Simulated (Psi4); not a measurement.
C₄H₁₀B, charge +1, singlet, geometry from GFN2-xTB (a state made from the parent by changing its charge), atoms displaced at random by about 0.03 Å a coordinate; B3LYP/STO-3G, gradient (Psi4).

Input for Psi4:
```
memory 2 GB

molecule mol {
1 1
C     2.570620   -0.161752    0.315989
C     1.316787    0.089643   -0.597182
B     0.003559    0.054294   -0.075694
C    -1.389604   -0.019785    0.588223
C    -2.511453   -0.024123   -0.317754
H     2.518971   -1.032913    0.856456
H     3.503167    0.037051   -0.260136
H     2.594928    0.708259    1.133416
H     1.494455    1.044033   -1.140264
H     1.433698   -0.698195   -1.418840
H    -1.514693    0.914919    1.329070
H    -1.410001   -0.874932    1.261949
H    -3.506856   -0.133718    0.194151
H    -2.525000   -0.892790   -1.004958
H    -2.575262    0.785332   -0.991342
symmetry c1
no_reorient
no_com
}

set {
  basis sto-3g
  reference rks
}

gradient('b3lyp')
print_variables()
```

What the program printed (banner, timings and long lists left out):

```
gradient() will perform analytic gradient computation.

   => Loading Basis Set <=

    Name: STO-3G
    Role: ORBITAL
    Keyword: BASIS

         ---------------------------------------------------------
                                   SCF
               by Justin Turney, Rob Parrish, Andy Simmonett
                          and Daniel G. A. Smith
                              RKS Reference
         ---------------------------------------------------------

  ==> Geometry <==

    Molecular point group: c1
    Full point group: C1

    Geometry (in Angstrom), charge = 1, multiplicity = 1:

       Center              X                  Y                   Z               Mass
    ------------   -----------------  -----------------  -----------------  -----------------
         C            2.570620000000    -0.161752000000     0.315989000000    12.000000000000
         C            1.316787000000     0.089643000000    -0.597182000000    12.000000000000
         B            0.003559000000     0.054294000000    -0.075694000000    11.009305360000
         C           -1.389604000000    -0.019785000000     0.588223000000    12.000000000000
         C           -2.511453000000    -0.024123000000    -0.317754000000    12.000000000000
         H            2.518971000000    -1.032913000000     0.856456000000     1.007825032230
         H            3.503167000000     0.037051000000    -0.260136000000     1.007825032230
         H            2.594928000000     0.708259000000     1.133416000000     1.007825032230
         H            1.494455000000     1.044033000000    -1.140264000000     1.007825032230
         H            1.433698000000    -0.698195000000    -1.418840000000     1.007825032230
         H           -1.514693000000     0.914919000000     1.329070000000     1.007825032230
         H           -1.410001000000    -0.874932000000     1.261949000000     1.007825032230
         H           -3.506856000000    -0.133718000000     0.194151000000     1.007825032230
         H           -2.525000000000    -0.892790000000    -1.004958000000     1.007825032230
         H           -2.575262000000     0.785332000000    -0.991342000000     1.007825032230

  Running in c1 symmetry.

  Rotational constants: A =      0.59275  B =      0.06356  C =      0.06008 [cm^-1]
  Rotational constants: A =  17770.14787  B =   1905.55773  C =   1801.16889 [MHz]
  Nuclear repulsion =  154.431036156668227

  Charge       = 1
  Multiplicity = 1
  Electrons    = 38
  Nalpha       = 19
  Nbeta        = 19

  ==> Algorithm <==

  SCF Algorithm Type is DF.
  DIIS enabled.
  MOM disabled.
  Fractional occupation disabled.
  Guess Type is SAD.
  Energy threshold   = 1.00e-08
  Density threshold  = 1.00e-08
  Integral threshold = 1.00e-12

  ==> Primary Basis <==

  Basis Set: STO-3G
    Blend: STO-3G
    Number of shells: 25
    Number of basis functions: 35
    Number of Cartesian functions: 35
    Spherical Harmonics?: true
    Max angular momentum: 1

  ==> DFT Potential <==

   => LibXC <=

    Version 7.1.2
    S. Lehtola, C. Steigemann, M. J. T. Oliveira, and M. A. L. Marques,  SoftwareX 7, 1–5 (2018) (10.1016/j.softx.2017.11.002)

   => Composite Functional: B3LYP <=

    B3LYP Hyb-GGA Exchange-Correlation Functional

    P. J. Stephens, F. J. Devlin, C. F. Chabalowski, and M. J. Frisch,  J. Phys. Chem. 98, 11623 (1994) (10.1021/j100096a001)

    Deriv               =              1
    GGA                 =           TRUE
    Meta                =          FALSE

    Exchange Hybrid     =           TRUE
    MP2 Hybrid          =          FALSE

   => Exchange Functionals <=

    0.0800   Slater exchange
    0.7200         Becke 88

   => Exact (HF) Exchange <=

    0.2000               HF

   => Correlation Functionals <=

    0.1900   Vosko, Wilk & Nusair (VWN5_RPA)
    0.8100   Lee, Yang & Parr

   => LibXC Density Thresholds  <==

    XC_HYB_GGA_XC_B3LYP:  1.00E-15

   => Molecular Quadrature <=

    Radial Scheme          =       TREUTLER
    Pruning Scheme         =           NONE
    Nuclear Scheme         =       TREUTLER

    Blocking Scheme        =         OCTREE
    BS radius alpha        =              1
    Pruning alpha          =              1
    Radial Points          =             75
    Spherical Points       =            302
    Total Points           =         318624
    Total Blocks           =           2428
    Max Points             =            256
    Max Functions          =             33
    Weights Tolerance      =       1.00E-15

   => Loading Basis Set <=

    Name: (STO-3G AUX)
    Role: JKFIT
    Keyword: DF_BASIS_SCF

  ==> Integral Setup <==

  SCF_SUBTYPE=INCORE selected. In-core MEM_DF algorithm will be used.
  Using in-core AOs.

  ==> MemDFJK: Density-Fitted J/K Matrices <==

    J tasked:                   Yes
    K tasked:                   Yes
    wK tasked:                   No
    Algorithm:                 Core
    Schwarz Cutoff:           1E-12
    Mask sparsity (%):       0.9796
    Fitting Condition:        1E-10

   => Auxiliary Basis Set <=

  Basis Set: (STO-3G AUX)
    Blend: DEF2-UNIVERSAL-JKFIT
    Number of shells: 185
    Number of basis functions: 555
    Number of Cartesian functions: 645
    Spherical Harmonics?: true
    Max angular momentum: 4

  Minimum eigenvalue in the overlap matrix is 1.7422507767E-01.
  Reciprocal condition number of the overlap matrix is 6.8982500802E-02.
    Using symmetric orthogonalization.

  ==> Pre-Iterations <==

  SCF Guess: Superposition of Atomic Densities via on-the-fly atomic UHF (no occupation information).

   -------------------------
    Irrep   Nso     Nmo
   -------------------------
     A         35      35
   -------------------------
    Total      35      35
   -------------------------

  ==> Iterations <==

                           Total Energy        Delta E     RMS |[F,P]|

   @DF-RKS iter SAD:  -178.06626885468313   -1.78066e+02   0.00000e+00
[...]
  @DF-RKS Final Energy:  -180.81950265986285
    Total Energy =                       -180.8195026598628488
[...]
 Magnitude           :                                                    0.3524649

 ------------------------------------------------------------------------------------

         ------------------------------------------------------------
                                   SCF GRAD
                          Rob Parrish, Justin Turney,
                       Andy Simmonett, and Alex Sokolov
         ------------------------------------------------------------

  ==> Geometry <==

    Molecular point group: c1
    Full point group: C1

    Geometry (in Angstrom), charge = 1, multiplicity = 1:

       Center              X                  Y                   Z               Mass
    ------------   -----------------  -----------------  -----------------  -----------------
         C            2.570620000000    -0.161752000000     0.315989000000    12.000000000000
         C            1.316787000000     0.089643000000    -0.597182000000    12.000000000000
         B            0.003559000000     0.054294000000    -0.075694000000    11.009305360000
         C           -1.389604000000    -0.019785000000     0.588223000000    12.000000000000
         C           -2.511453000000    -0.024123000000    -0.317754000000    12.000000000000
         H            2.518971000000    -1.032913000000     0.856456000000     1.007825032230
         H            3.503167000000     0.037051000000    -0.260136000000     1.007825032230
         H            2.594928000000     0.708259000000     1.133416000000     1.007825032230
         H            1.494455000000     1.044033000000    -1.140264000000     1.007825032230
         H            1.433698000000    -0.698195000000    -1.418840000000     1.007825032230
         H           -1.514693000000     0.914919000000     1.329070000000     1.007825032230
         H           -1.410001000000    -0.874932000000     1.261949000000     1.007825032230
         H           -3.506856000000    -0.133718000000     0.194151000000     1.007825032230
         H           -2.525000000000    -0.892790000000    -1.004958000000     1.007825032230
         H           -2.575262000000     0.785332000000    -0.991342000000     1.007825032230

  Nuclear repulsion =  154.431036156668227

  ==> Basis Set <==

  Basis Set: STO-3G
    Blend: STO-3G
    Number of shells: 25
    Number of basis functions: 35
    Number of Cartesian functions: 35
    Spherical Harmonics?: true
    Max angular momentum: 1

  ==> DFJKGrad: Density-Fitted SCF Gradients <==

    Gradient:                    1
    J tasked:                  Yes
    K tasked:                  Yes
    wK tasked:                  No
    Integrals threads:           1
    Schwarz Cutoff:          1E-12
    Fitting Condition:       1E-10

   => Auxiliary Basis Set <=

  Basis Set: (STO-3G AUX)
    Blend: DEF2-UNIVERSAL-JKFIT
    Number of shells: 185
    Number of basis functions: 555
    Number of Cartesian functions: 645
    Spherical Harmonics?: true
    Max angular momentum: 4

  ==> DFT Potential <==

   => LibXC <=

    Version 7.1.2
    S. Lehtola, C. Steigemann, M. J. T. Oliveira, and M. A. L. Marques,  SoftwareX 7, 1–5 (2018) (10.1016/j.softx.2017.11.002)

   => Composite Functional: B3LYP <=

    B3LYP Hyb-GGA Exchange-Correlation Functional

    P. J. Stephens, F. J. Devlin, C. F. Chabalowski, and M. J. Frisch,  J. Phys. Chem. 98, 11623 (1994) (10.1021/j100096a001)

    Deriv               =              1
    GGA                 =           TRUE
    Meta                =          FALSE

    Exchange Hybrid     =           TRUE
    MP2 Hybrid          =          FALSE

   => Exchange Functionals <=

    0.0800   Slater exchange
    0.7200         Becke 88

   => Exact (HF) Exchange <=

    0.2000               HF

   => Correlation Functionals <=

    0.1900   Vosko, Wilk & Nusair (VWN5_RPA)
    0.8100   Lee, Yang & Parr

   => LibXC Density Thresholds  <==

    XC_HYB_GGA_XC_B3LYP:  1.00E-15

   => Molecular Quadrature <=

    Radial Scheme          =       TREUTLER
    Pruning Scheme         =           NONE
    Nuclear Scheme         =       TREUTLER

    Blocking Scheme        =         OCTREE
    BS radius alpha        =              1
    Pruning alpha          =              1
    Radial Points          =             75
    Spherical Points       =            302
    Total Points           =         318624
    Total Blocks           =           2428
    Max Points             =            256
    Max Functions          =             33
    Weights Tolerance      =       1.00E-15

  -Total Gradient:
     Atom            X                  Y                   Z
    ------   -----------------  -----------------  -----------------
       1       -0.014222029007    -0.131119028608    -0.029093769749
       2       -0.069048454809     0.017074904259     0.057425903946
       3        0.071255053549     0.004379165979    -0.045194896383
       4       -0.068139978833    -0.058917118575    -0.065713348773
       5        0.098175855611     0.053223745111     0.053518734553
       6       -0.001884355930     0.068019423292    -0.026276449162
       7        0.009854716211     0.016957429189     0.000477082085
       8        0.003190276074     0.040061930862     0.035721638078
       9        0.003215462592    -0.005446009985     0.000300387732
      10        0.011516486860    -0.009921335576    -0.008893509692
      11       -0.014078151718     0.034693806432     0.029186867374
      12       -0.003259170302     0.018100941397    -0.010801446069
      13       -0.018850641719    -0.009686212444    -0.000630229339
      14       -0.007830607924     0.002832146541    -0.005773789218
      15        0.000092368046    -0.040243622528     0.015722282312

  Variable Map:
  ----------------------------------------------------------------------------
[...]
  Array Variable Map:
  ----------------------------------------------------------------------------
[...]
[...]
```
